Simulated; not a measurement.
The multiplicity was assumed; other spin states weren't computed. def2 core potentials replace the inner electrons of W.

Species: C8H20O6W2 with the pieces (SMILES) C#C, C[O-] (charge 0, multiplicity 1).

The numbers are results of r2SCAN-D4/def2-SVP, not measurements. No frequencies were computed at this level.

Input:
```yaml
crystal:
  periodic: [false, false, false]
  atoms:
    - { symbol: W, position_ang: [0.4269, 0.2276, 1.1745] }
    - { symbol: W, position_ang: [0.4008, 0.2486, -1.1718] }
    - { symbol: O, position_ang: [2.2237, 0.2508, 1.6452] }
    - { symbol: C, position_ang: [3.0106, 0.2554, 2.8546] }
    - { symbol: H, position_ang: [2.503, -0.4305, 3.5602] }
    - { symbol: H, position_ang: [3.9935, -0.0734, 2.6599] }
    - { symbol: H, position_ang: [3.0055, 1.2595, 3.2724] }
    - { symbol: O, position_ang: [-0.4968, 1.8499, 1.6488] }
    - { symbol: C, position_ang: [-0.8808, 2.485, 2.8774] }
    - { symbol: H, position_ang: [-1.4687, 3.3682, 2.6447] }
    - { symbol: H, position_ang: [-1.4822, 1.7921, 3.4724] }
    - { symbol: H, position_ang: [0.0248, 2.765, 3.4136] }
    - { symbol: O, position_ang: [-0.5405, -1.3279, 1.6443] }
    - { symbol: C, position_ang: [-0.8956, -1.9706, 2.8651] }
    - { symbol: H, position_ang: [-1.968, -1.9609, 2.9657] }
    - { symbol: H, position_ang: [-0.5379, -2.9944, 2.849] }
    - { symbol: H, position_ang: [-0.4173, -1.4413, 3.6962] }
    - { symbol: O, position_ang: [1.316, 1.8503, -1.6474] }
    - { symbol: C, position_ang: [1.6898, 2.4718, -2.8552] }
    - { symbol: H, position_ang: [2.4024, 1.8755, -3.3763] }
    - { symbol: H, position_ang: [0.7933, 2.6053, -3.4952] }
    - { symbol: H, position_ang: [2.1298, 3.4363, -2.6456] }
    - { symbol: O, position_ang: [-1.4238, 0.2647, -1.6748] }
    - { symbol: C, position_ang: [-2.1694, 0.2564, -2.8635] }
    - { symbol: H, position_ang: [-1.4625, 0.158, -3.6971] }
    - { symbol: H, position_ang: [-2.8629, -0.5785, -2.864] }
    - { symbol: H, position_ang: [-2.7331, 1.1648, -2.922] }
    - { symbol: O, position_ang: [1.3328, -1.3306, -1.6418] }
    - { symbol: C, position_ang: [1.6955, -1.9797, -2.8654] }
    - { symbol: H, position_ang: [1.5036, -3.0314, -2.7871] }
    - { symbol: H, position_ang: [1.0921, -1.5718, -3.6749] }
    - { symbol: H, position_ang: [2.7556, -1.8097, -3.0709] }
    - { symbol: C, position_ang: [-2.9225, -2.5219, 0.0079] }
    - { symbol: C, position_ang: [-3.5561, -1.5195, 0.0033] }
    - { symbol: H, position_ang: [-2.3579, -3.4333, -0.0076] }
    - { symbol: H, position_ang: [-4.1238, -0.6099, 0.0058] }
basis:
  gaussian: { orbitals: def2-svp }
hamiltonian:
  xc: r2scan
  dispersion: d4
relax:
  max_steps: 150
```

Output:

```
[...]
these checks for a lower state are left out or cut short: starts, cluster_reference, orbital_swaps, neighbouring_geometries, increment
3896 factors; their error is unknown
mean field -24532.83268408 eV, -901.5649721888 hartree, gradient 1.7e-5 eV, S^2 0.000000; 0 other end points of the search recorded, 0 dependent functions left out
reference -24532.83271057 eV, -901.5649731620 hartree; 72, 72 occupied and 288, 288 virtual orbitals, 3896 factors
relax step  36: F+E_penalty+E_count = -24533.17031369 eV  Δ(F+E_penalty+E_count) = -2.053e-3 eV  max|allowed force component| = 2.002e-1 eV/Å  Δτ_max = 0.1949 Å  (37 SCF iters, accepted)
these checks for a lower state are left out or cut short: starts, cluster_reference, orbital_swaps, neighbouring_geometries, increment
3896 factors; their error is unknown
mean field -24532.83401038 eV, -901.5650209294 hartree, gradient 1.7e-5 eV, S^2 0.000000; 0 other end points of the search recorded, 0 dependent functions left out
reference -24532.83403682 eV, -901.5650219011 hartree; 72, 72 occupied and 288, 288 virtual orbitals, 3896 factors
relax step  37: F+E_penalty+E_count = -24533.17278718 eV  Δ(F+E_penalty+E_count) = -2.473e-3 eV  max|allowed force component| = 1.898e-1 eV/Å  Δτ_max = 0.1953 Å  (35 SCF iters, accepted)
these checks for a lower state are left out or cut short: starts, cluster_reference, orbital_swaps, neighbouring_geometries, increment
3896 factors; their error is unknown
mean field evaluation 288: about -24532.8372 eV, gradient 1.3e-3 eV
mean field -24532.83721158 eV, -901.5651385714 hartree, gradient 1.4e-5 eV, S^2 0.000000; 0 other end points of the search recorded, 0 dependent functions left out
reference -24532.83723798 eV, -901.5651395414 hartree; 72, 72 occupied and 288, 288 virtual orbitals, 3896 factors
relax step  38: F+E_penalty+E_count = -24533.17726638 eV  Δ(F+E_penalty+E_count) = -4.479e-3 eV  max|allowed force component| = 2.096e-1 eV/Å  Δτ_max = 0.1912 Å  (36 SCF iters, accepted)
these checks for a lower state are left out or cut short: starts, cluster_reference, orbital_swaps, neighbouring_geometries, increment
3896 factors; their error is unknown
mean field -24532.84395898 eV, -901.5653865336 hartree, gradient 1.9e-5 eV, S^2 0.000000; 0 other end points of the search recorded, 0 dependent functions left out
reference -24532.84398533 eV, -901.5653875018 hartree; 72, 72 occupied and 288, 288 virtual orbitals, 3896 factors
relax step  39: F+E_penalty+E_count = -24533.18537222 eV  Δ(F+E_penalty+E_count) = -8.106e-3 eV  max|allowed force component| = 2.557e-1 eV/Å  Δτ_max = 0.1952 Å  (37 SCF iters, accepted)
these checks for a lower state are left out or cut short: starts, cluster_reference, orbital_swaps, neighbouring_geometries, increment
3896 factors; their error is unknown
mean field -24532.85258742 eV, -901.5657036229 hartree, gradient 1.9e-5 eV, S^2 0.000000; 0 other end points of the search recorded, 0 dependent functions left out
reference -24532.85261376 eV, -901.5657045909 hartree; 72, 72 occupied and 288, 288 virtual orbitals, 3896 factors
relax step  40: F+E_penalty+E_count = -24533.19560928 eV  Δ(F+E_penalty+E_count) = -1.024e-2 eV  max|allowed force component| = 2.578e-1 eV/Å  Δτ_max = 0.1950 Å  (36 SCF iters, accepted)
these checks for a lower state are left out or cut short: starts, cluster_reference, orbital_swaps, neighbouring_geometries, increment
3896 factors; their error is unknown
mean field -24532.86071101 eV, -901.5660021594 hartree, gradient 7.7e-6 eV, S^2 0.000000; 0 other end points of the search recorded, 0 dependent functions left out
reference -24532.86073734 eV, -901.5660031269 hartree; 72, 72 occupied and 288, 288 virtual orbitals, 3896 factors
relax step  41: F+E_penalty+E_count = -24533.20523498 eV  Δ(F+E_penalty+E_count) = -9.626e-3 eV  max|allowed force component| = 1.120e-1 eV/Å  Δτ_max = 0.1966 Å  (38 SCF iters, accepted)
these checks for a lower state are left out or cut short: starts, cluster_reference, orbital_swaps, neighbouring_geometries, increment
3896 factors; their error is unknown
mean field -24532.86615406 eV, -901.5662021876 hartree, gradient 1.6e-5 eV, S^2 0.000000; 0 other end points of the search recorded, 0 dependent functions left out
reference -24532.86618037 eV, -901.5662031548 hartree; 72, 72 occupied and 288, 288 virtual orbitals, 3896 factors
relax step  42: F+E_penalty+E_count = -24533.21210512 eV  Δ(F+E_penalty+E_count) = -6.870e-3 eV  max|allowed force component| = 9.511e-2 eV/Å  Δτ_max = 0.1931 Å  (36 SCF iters, accepted)
these checks for a lower state are left out or cut short: starts, cluster_reference, orbital_swaps, neighbouring_geometries, increment
3896 factors; their error is unknown
mean field evaluation 320: about -24533.0098 eV, gradient 1.1e-1 eV
mean field -24532.86736558 eV, -901.5662467104 hartree, gradient 1.5e-5 eV, S^2 0.000000; 0 other end points of the search recorded, 0 dependent functions left out
reference -24532.86739188 eV, -901.5662476766 hartree; 72, 72 occupied and 288, 288 virtual orbitals, 3896 factors
relax step  43: F+E_penalty+E_count = -24533.21443018 eV  Δ(F+E_penalty+E_count) = -2.325e-3 eV  max|allowed force component| = 7.438e-2 eV/Å  Δτ_max = 0.1917 Å  (36 SCF iters, accepted)
these checks for a lower state are left out or cut short: starts, cluster_reference, orbital_swaps, neighbouring_geometries, increment
3896 factors; their error is unknown
mean field -24532.86817621 eV, -901.5662765002 hartree, gradient 1.4e-5 eV, S^2 0.000000; 0 other end points of the search recorded, 0 dependent functions left out
reference -24532.86820246 eV, -901.5662774653 hartree; 72, 72 occupied and 288, 288 virtual orbitals, 3896 factors
relax step  44: F+E_penalty+E_count = -24533.21528330 eV  Δ(F+E_penalty+E_count) = -8.531e-4 eV  max|allowed force component| = 9.705e-2 eV/Å  Δτ_max = 0.0559 Å  (37 SCF iters, accepted)
these checks for a lower state are left out or cut short: starts, cluster_reference, orbital_swaps, neighbouring_geometries, increment
3896 factors; their error is unknown
mean field -24532.86826854 eV, -901.5662798934 hartree, gradient 1.3e-5 eV, S^2 0.000000; 0 other end points of the search recorded, 0 dependent functions left out
reference -24532.86829480 eV, -901.5662808585 hartree; 72, 72 occupied and 288, 288 virtual orbitals, 3896 factors
relax step  45: F+E_penalty+E_count = -24533.21579571 eV  Δ(F+E_penalty+E_count) = -5.124e-4 eV  max|allowed force component| = 5.427e-2 eV/Å  Δτ_max = 0.0367 Å  (36 SCF iters, accepted)
these checks for a lower state are left out or cut short: starts, cluster_reference, orbital_swaps, neighbouring_geometries, increment
3896 factors; their error is unknown
mean field -24532.86863249 eV, -901.5662932684 hartree, gradient 1.3e-5 eV, S^2 0.000000; 0 other end points of the search recorded, 0 dependent functions left out
reference -24532.86865875 eV, -901.5662942333 hartree; 72, 72 occupied and 288, 288 virtual orbitals, 3896 factors
relax step  46: F+E_penalty+E_count = -24533.21617120 eV  Δ(F+E_penalty+E_count) = -3.755e-4 eV  max|allowed force component| = 2.363e-2 eV/Å  Δτ_max = 0.0224 Å  (37 SCF iters, accepted)
these checks for a lower state are left out or cut short: starts, cluster_reference, orbital_swaps, neighbouring_geometries, increment
3896 factors; their error is unknown
mean field evaluation 352: about -24532.8687 eV, gradient 1.3e-5 eV
mean field -24532.86868492 eV, -901.5662951951 hartree, gradient 1.3e-5 eV, S^2 0.000000; 0 other end points of the search recorded, 0 dependent functions left out
reference -24532.86871117 eV, -901.5662961597 hartree; 72, 72 occupied and 288, 288 virtual orbitals, 3896 factors
relax step  47: F+E_penalty+E_count = -24533.21630802 eV  Δ(F+E_penalty+E_count) = -1.368e-4 eV  max|allowed force component| = 2.665e-2 eV/Å  Δτ_max = 0.0221 Å  (38 SCF iters, accepted)
these checks for a lower state are left out or cut short: starts, cluster_reference, orbital_swaps, neighbouring_geometries, increment
3896 factors; their error is unknown
mean field -24532.86871145 eV, -901.5662961702 hartree, gradient 1.3e-5 eV, S^2 0.000000; 0 other end points of the search recorded, 0 dependent functions left out
reference -24532.86873769 eV, -901.5662971346 hartree; 72, 72 occupied and 288, 288 virtual orbitals, 3896 factors
relax step  48: F+E_penalty+E_count = -24533.21641014 eV  Δ(F+E_penalty+E_count) = -1.021e-4 eV  max|allowed force component| = 1.416e-2 eV/Å  Δτ_max = 0.0211 Å  (38 SCF iters, accepted)
these checks for a lower state are left out or cut short: starts, cluster_reference, orbital_swaps, neighbouring_geometries, increment
3896 factors; their error is unknown
mean field -24532.86872158 eV, -901.5662965423 hartree, gradient 1.3e-5 eV, S^2 0.000000; 0 other end points of the search recorded, 0 dependent functions left out
reference -24532.86874782 eV, -901.5662975066 hartree; 72, 72 occupied and 288, 288 virtual orbitals, 3896 factors
relax step  49: F+E_penalty+E_count = -24533.21646889 eV  Δ(F+E_penalty+E_count) = -5.875e-5 eV  max|allowed force component| = 9.417e-3 eV/Å  Δτ_max = 0.0124 Å  (39 SCF iters, accepted)
these checks for a lower state are left out or cut short: starts, cluster_reference, orbital_swaps, neighbouring_geometries, increment
3896 factors; their error is unknown
mean field -24532.86873299 eV, -901.5662969618 hartree, gradient 1.3e-5 eV, S^2 0.000000; 0 other end points of the search recorded, 0 dependent functions left out
reference -24532.86875923 eV, -901.5662979261 hartree; 72, 72 occupied and 288, 288 virtual orbitals, 3896 factors
relax step  50: F+E_penalty+E_count = -24533.21651442 eV  Δ(F+E_penalty+E_count) = -4.553e-5 eV  max|allowed force component| = 6.670e-3 eV/Å  Δτ_max = 0.0124 Å  (37 SCF iters, accepted)
3896 factors; their error is unknown
mean field evaluation 384: about -24533.0020 eV, gradient 2.0e0 eV
mean field -24532.86873299 eV, -901.5662969618 hartree, gradient 1.6e-5 eV, S^2 0.000000; 1 other end points of the search recorded, 0 dependent functions left out
reference -24532.86875923 eV, -901.5662979261 hartree; 72, 72 occupied and 288, 288 virtual orbitals, 3896 factors
Total energy: -24533.21654066 eV, -901.5790786577 hartree
Atom 0 at     0.415227     0.380711     1.287547 Å, force     0.002782    -0.001467    -0.004503 eV/Å
Atom 1 at     0.231895     0.338543    -0.999429 Å, force    -0.001909    -0.003682     0.002713 eV/Å
Atom 2 at     2.298886     0.042127     1.472097 Å, force     0.000246     0.000868    -0.000459 eV/Å
Atom 3 at     2.903541    -0.022146     2.743861 Å, force     0.001114    -0.000365     0.001203 eV/Å
Atom 4 at     2.186007     0.118604     3.582737 Å, force    -0.000349     0.000080     0.000141 eV/Å
Atom 5 at     3.385875    -1.005716     2.881453 Å, force    -0.000342    -0.000141    -0.000154 eV/Å
Atom 6 at     3.677513     0.760197     2.833714 Å, force     0.000041    -0.000457     0.000390 eV/Å
Atom 7 at    -0.178863     2.176649     1.632089 Å, force    -0.002156    -0.000167     0.000647 eV/Å
Atom 8 at    -0.246316     2.678583     2.947690 Å, force     0.000866     0.000314     0.000143 eV/Å
Atom 9 at    -1.282484     2.978284     3.183534 Å, force     0.000758     0.000245    -0.000133 eV/Å
Atom 10 at     0.073126     1.942741     3.719018 Å, force    -0.000342     0.000432    -0.000224 eV/Å
Atom 11 at     0.403293     3.565921     3.046286 Å, force    -0.000038    -0.000252     0.000196 eV/Å
Atom 12 at    -0.800134    -1.064768     1.727090 Å, force     0.000154     0.000677     0.001412 eV/Å
Atom 13 at    -1.028709    -1.439765     3.069017 Å, force     0.000300    -0.000902     0.000136 eV/Å
Atom 14 at    -2.100990    -1.339657     3.311955 Å, force    -0.000233     0.000430    -0.000437 eV/Å
Atom 15 at    -0.730361    -2.491373     3.224205 Å, force    -0.000780     0.000790    -0.000510 eV/Å
Atom 16 at    -0.460731    -0.818726     3.795210 Å, force    -0.000484    -0.000250     0.000122 eV/Å
Atom 17 at     1.443308     1.757311    -1.466551 Å, force    -0.000032    -0.000473    -0.001987 eV/Å
Atom 18 at     1.664546     2.105253    -2.814438 Å, force     0.000282    -0.000089     0.000165 eV/Å
Atom 19 at     2.732200     1.978679    -3.066020 Å, force    -0.000760     0.000603    -0.000113 eV/Å
Atom 20 at     1.076753     1.490188    -3.531735 Å, force     0.000674     0.000824     0.000749 eV/Å
Atom 21 at     1.389996     3.161674    -2.980871 Å, force     0.000222     0.000308     0.000113 eV/Å
Atom 22 at    -1.644543     0.708647    -1.175992 Å, force     0.001766    -0.000724     0.003962 eV/Å
Atom 23 at    -2.278716     0.710721    -2.435905 Å, force    -0.001345    -0.001010    -0.004495 eV/Å
Atom 24 at    -1.569535     0.590587    -3.284503 Å, force     0.000153     0.000195     0.000410 eV/Å
Atom 25 at    -3.004551    -0.119044    -2.486757 Å, force     0.000331     0.000466     0.000430 eV/Å
Atom 26 at    -2.813819     1.665250    -2.580419 Å, force     0.000230     0.000281    -0.000406 eV/Å
Atom 27 at     0.829855    -1.455903    -1.335061 Å, force    -0.002317     0.003566     0.002191 eV/Å
Atom 28 at     0.821528    -2.000202    -2.636456 Å, force     0.001277    -0.002995    -0.006272 eV/Å
Atom 29 at     0.086499    -2.821767    -2.690350 Å, force     0.001743     0.002522     0.001531 eV/Å
Atom 30 at     0.555431    -1.257651    -3.420973 Å, force     0.000127    -0.001301     0.001299 eV/Å
Atom 31 at     1.822478    -2.397490    -2.878960 Å, force    -0.002392     0.001814     0.001139 eV/Å
Atom 32 at    -2.204634    -2.472866    -0.686390 Å, force     0.005692     0.001331     0.003030 eV/Å
Atom 33 at    -2.725249    -2.984263    -1.657387 Å, force    -0.000278    -0.002172    -0.006670 eV/Å
Atom 34 at    -1.738941    -2.017207     0.182717 Å, force    -0.003039     0.000832     0.001462 eV/Å
Atom 35 at    -3.189481    -3.442224    -2.511620 Å, force    -0.001962    -0.000131     0.002779 eV/Å
Dipole moment:     0.049320     0.051897     0.058785 e Å
```

Cost: around 80 core-minutes (rough).
